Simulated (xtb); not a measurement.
xtb input (GFN2-xTB):

```bash
xtb mol.xyz --gfn 2 --sp --chrg 1 --uhf 0
```
mol.xyz:
```
22

C      3.87072876    -0.02446223     0.08312294
C      2.52959462    -0.74711732     0.00327468
C      1.34278829     0.21330464     0.04432153
C     -0.00105713    -0.51093071    -0.03569648
C     -1.18546267     0.47479876     0.00716997
C     -2.46489336    -0.29352834    -0.07451483
O     -3.71642627     0.66375230    -0.03510585
H      3.99518177     0.66994342    -0.75043278
H      3.95660724     0.54705225     1.00967513
H      4.69900391    -0.73236334     0.05184959
H      2.48332935    -1.33724423    -0.91710636
H      2.44504268    -1.45921833     0.82986686
H      1.42057101     0.92521490    -0.78373116
H      1.38222772     0.80306039     0.96582591
H     -0.08606914    -1.21864780     0.79375714
H     -0.04767062    -1.09631737    -0.95831961
H     -1.14265769     1.04936788     0.93681742
H     -1.10391635     1.17279046    -0.83090170
H     -2.67273307    -0.94272216     0.77135812
H     -2.63367948    -0.81830479    -1.01060879
H     -3.73965127     1.28278965    -0.78865313
H     -3.77436702     1.17219184     0.79538332
```

Output:

```
           -------------------------------------------------
          |                Calculation Setup                |
           -------------------------------------------------

           -------------------------------------------------
          |                 G F N 2 - x T B                 |
           -------------------------------------------------

        Reference                      10.1021/acs.jctc.8b01176
      * Hamiltonian:
        H0-scaling (s, p, d)           1.850000    2.230000    2.230000
        zeta-weighting                 0.500000
      * Dispersion:
        s8                             2.700000
        a1                             0.520000
        a2                             5.000000
        s9                             5.000000
      * Repulsion:
        kExp                           1.500000    1.000000
        rExp                           1.000000
      * Coulomb:
        alpha                          2.000000
        third order                    shell-resolved
        anisotropic                    true
        a3                             3.000000
        a5                             4.000000
        cn-shift                       1.200000
        cn-exp                         4.000000
        max-rad                        5.000000

          ...................................................
          :                      SETUP                      :
          :.................................................:
          :  # basis functions                  43          :
          :  # atomic orbitals                  43          :
          :  # shells                           29          :
          :  # electrons                        44          :
          :  max. iterations                   250          :
          :  Hamiltonian                  GFN2-xTB          :
          :  restarted?                      false          :
          :  GBSA solvation                  false          :
          :  PC potential                    false          :
          :  electronic temp.          300.0000000     K    :
          :  accuracy                    1.0000000          :
          :  -> integral cutoff          0.2500000E+02      :
          :  -> integral neglect         0.1000000E-07      :
          :  -> SCF convergence          0.1000000E-05 Eh   :
          :  -> wf. convergence          0.1000000E-03 e    :
          :  Broyden damping             0.4000000          :
          :  net charge                          1          :
          :  unpaired electrons                  0          :
          ...................................................

 iter      E             dE          RMSdq      gap      omega  full diag
   1    -24.3687971 -0.243688E+02  0.307E+00    8.58       0.0  T
   2    -24.4024084 -0.336113E-01  0.193E+00    5.96       1.0  T
   3    -24.4064874 -0.407908E-02  0.699E-01    4.25       1.0  T
   4    -24.4068535 -0.366013E-03  0.168E-01    3.75       1.0  T
   5    -24.4069582 -0.104745E-03  0.718E-02    3.94       1.0  T
   6    -24.4069638 -0.555314E-05  0.172E-02    3.97       1.2  T
   7    -24.4069650 -0.128381E-05  0.433E-03    3.98       4.9  T
   8    -24.4069651 -0.298883E-07  0.148E-03    3.97      14.4  T
   9    -24.4069651 -0.715005E-08  0.397E-04    3.97      53.7  T
  10    -24.4069651 -0.278714E-09  0.209E-04    3.97     102.1  T

   *** convergence criteria satisfied after 10 iterations ***

         #    Occupation            Energy/Eh            Energy/eV
      -------------------------------------------------------------
         1        2.0000           -0.9801597             -26.6715
       ...           ...                  ...                  ...
        16        2.0000           -0.5978563             -16.2685
        17        2.0000           -0.5833914             -15.8749
        18        2.0000           -0.5700941             -15.5130
        19        2.0000           -0.5494559             -14.9515
        20        2.0000           -0.5422957             -14.7566
        21        2.0000           -0.5265511             -14.3282
        22        2.0000           -0.5170264             -14.0690 (HOMO)
        23                         -0.3709786             -10.0948 (LUMO)
        24                         -0.1711143              -4.6563
        25                         -0.0804082              -2.1880
        26                         -0.0720302              -1.9600
        27                         -0.0648665              -1.7651
       ...                                ...                  ...
        43                          0.2016241               5.4865
      -------------------------------------------------------------
                  HL-Gap            0.1460479 Eh            3.9742 eV
             Fermi-level           -0.4440025 Eh          -12.0819 eV

 SCC (total)                   0 d,  0 h,  0 min,  0.009 sec
 SCC setup                      ...        0 min,  0.000 sec (  0.988%)
 Dispersion                     ...        0 min,  0.000 sec (  1.196%)
 classical contributions        ...        0 min,  0.000 sec (  0.407%)
 integral evaluation            ...        0 min,  0.001 sec ( 13.798%)
 iterations                     ...        0 min,  0.004 sec ( 45.776%)
 molecular gradient             ...        0 min,  0.003 sec ( 36.682%)
 printout                       ...        0 min,  0.000 sec (  1.006%)

         :::::::::::::::::::::::::::::::::::::::::::::::::::::
         ::                     SUMMARY                     ::
         :::::::::::::::::::::::::::::::::::::::::::::::::::::
         :: total energy             -24.090019784452 Eh    ::
         :: gradient norm              0.035333054465 Eh/a0 ::
         :: HOMO-LUMO gap              3.974164429994 eV    ::
         ::.................................................::
         :: SCC energy               -24.407007581041 Eh    ::
         :: -> isotropic ES            0.111792384946 Eh    ::
         :: -> anisotropic ES         -0.000432282760 Eh    ::
         :: -> anisotropic XC          0.014329541001 Eh    ::
         :: -> dispersion             -0.010624691653 Eh    ::
         :: repulsion energy           0.316987796589 Eh    ::
         :: add. restraining           0.000000000000 Eh    ::
         :: total charge               1.000000000000 e     ::
         :::::::::::::::::::::::::::::::::::::::::::::::::::::

           -------------------------------------------------
          |                Property Printout                |
           -------------------------------------------------

    * Orbital Energies and Occupations

         #    Occupation            Energy/Eh            Energy/eV
      -------------------------------------------------------------
         1        2.0000           -0.9801597             -26.6715
       ...           ...                  ...                  ...
        10        2.0000           -0.6857931             -18.6614
        11        2.0000           -0.6700305             -18.2325
        12        2.0000           -0.6517089             -17.7339
        13        2.0000           -0.6510795             -17.7168
        14        2.0000           -0.6264014             -17.0452
        15        2.0000           -0.6150459             -16.7363
        16        2.0000           -0.5978563             -16.2685
        17        2.0000           -0.5833914             -15.8749
        18        2.0000           -0.5700941             -15.5130
        19        2.0000           -0.5494559             -14.9515
        20        2.0000           -0.5422957             -14.7566
        21        2.0000           -0.5265511             -14.3282
        22        2.0000           -0.5170264             -14.0690 (HOMO)
        23                         -0.3709786             -10.0948 (LUMO)
        24                         -0.1711143              -4.6563
        25                         -0.0804082              -2.1880
        26                         -0.0720302              -1.9600
        27                         -0.0648665              -1.7651
        28                         -0.0261567              -0.7118
        29                         -0.0192679              -0.5243
        30                          0.0024278               0.0661
        31                          0.0192811               0.5247
        32                          0.0196914               0.5358
        33                          0.0383623               1.0439
       ...                                ...                  ...
        43                          0.2016241               5.4865
      -------------------------------------------------------------
                  HL-Gap            0.1460479 Eh            3.9742 eV
             Fermi-level           -0.4440025 Eh          -12.0819 eV

     #   Z          covCN         q      C6AA      α(0)
     1   6 C        3.750    -0.108    22.630     6.784
     2   6 C        3.800    -0.056    21.577     6.614
     3   6 C        3.802    -0.063    21.710     6.634
     4   6 C        3.804    -0.064    21.730     6.636
     5   6 C        3.801    -0.081    22.046     6.685
     6   6 C        3.634     0.031    20.428     6.505
     7   8 O        2.408    -0.257    18.232     5.767
     8   1 H        0.924     0.042     2.429     2.437
     9   1 H        0.924     0.042     2.429     2.437
    10   1 H        0.925     0.050     2.315     2.380
    11   1 H        0.924     0.039     2.465     2.455
    12   1 H        0.924     0.039     2.465     2.455
    13   1 H        0.924     0.044     2.390     2.418
    14   1 H        0.924     0.044     2.390     2.418
    15   1 H        0.924     0.055     2.261     2.352
    16   1 H        0.924     0.055     2.261     2.352
    17   1 H        0.924     0.072     2.063     2.246
    18   1 H        0.924     0.072     2.063     2.246
    19   1 H        0.925     0.131     1.531     1.935
    20   1 H        0.925     0.131     1.531     1.935
    21   1 H        0.804     0.392     0.500     1.111
    22   1 H        0.804     0.392     0.500     1.111

 Mol. C6AA /au·bohr⁶  :       2781.729413
 Mol. C8AA /au·bohr⁸  :      57970.008207
 Mol. α(0) /au        :         77.911411

Wiberg/Mayer (AO) data.
largest (>0.10) Wiberg bond orders for each atom

 ---------------------------------------------------------------------------
     #   Z sym  total        # sym  WBO       # sym  WBO       # sym  WBO
 ---------------------------------------------------------------------------
     1   6 C    3.992 --     2 C    1.019     9 H    0.987     8 H    0.987
                            10 H    0.985
     2   6 C    3.994 --     1 C    1.019     3 C    1.004    11 H    0.977
                            12 H    0.977
     3   6 C    3.991 --     2 C    1.004     4 C    1.002    14 H    0.976
                            13 H    0.976
     4   6 C    3.980 --     3 C    1.002    16 H    0.975    15 H    0.975
                             5 C    0.967
     5   6 C    3.975 --     6 C    1.039     4 C    0.967    17 H    0.967
                            18 H    0.967
     6   6 C    3.774 --     5 C    1.039    20 H    0.962    19 H    0.962
                             7 O    0.761
     7   8 O    2.469 --    21 H    0.833    22 H    0.833     6 C    0.761
     8   1 H    0.998 --     1 C    0.987
     9   1 H    0.998 --     1 C    0.987
    10   1 H    0.997 --     1 C    0.985
    11   1 H    0.998 --     2 C    0.977
    12   1 H    0.998 --     2 C    0.977
    13   1 H    0.998 --     3 C    0.976
    14   1 H    0.998 --     3 C    0.976
    15   1 H    0.997 --     4 C    0.975
    16   1 H    0.997 --     4 C    0.975
    17   1 H    0.995 --     5 C    0.967
    18   1 H    0.995 --     5 C    0.967
Note: The following floating-point exceptions are signalling: IEEE_UNDERFLOW_FLAG IEEE_DENORMAL
normal termination of xtb
    19   1 H    0.983 --     6 C    0.962
    20   1 H    0.983 --     6 C    0.962
    21   1 H    0.846 --     7 O    0.833
    22   1 H    0.846 --     7 O    0.833
 ---------------------------------------------------------------------------

Topologies differ in total number of bonds
Writing topology from bond orders to xtbtopo.mol

molecular dipole:
                 x           y           z       tot (Debye)
 q only:       -4.897       1.119      -0.029
   full:       -5.141       1.382      -0.016      13.531
molecular quadrupole (traceless):
                xx          xy          yy          xz          yz          zz
 q only:       32.602     -13.413     -14.384       0.177      -0.026     -18.218
  q+dip:       30.110     -15.406     -14.203      -0.068      -0.220     -15.907
   full:       31.270     -15.907     -14.131      -0.050      -0.139     -17.139

           -------------------------------------------------
          | TOTAL ENERGY              -24.090019784452 Eh   |
          | GRADIENT NORM               0.035333054465 Eh/α |
          | HOMO-LUMO GAP               3.974164429994 eV   |
           -------------------------------------------------

------------------------------------------------------------------------
------------------------------------------------------------------------
 total:
 SCF:
```
